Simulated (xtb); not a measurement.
xtb input:

```bash
xtb mol.xyz --gfn 2 --sp --chrg -1 --uhf 0
```
mol.xyz:
```
2

Te    -0.00000000    -0.00000000    -0.03140517
H      0.00000000     0.00000000     1.63306904
```

**Question.** Which total energy does the run end on?

**Answer.** -3.68311 Eh (GFN2-xTB).

This state (charge -1, singlet) is run at the relaxed geometry of the species with charge 0 and multiplicity 2.
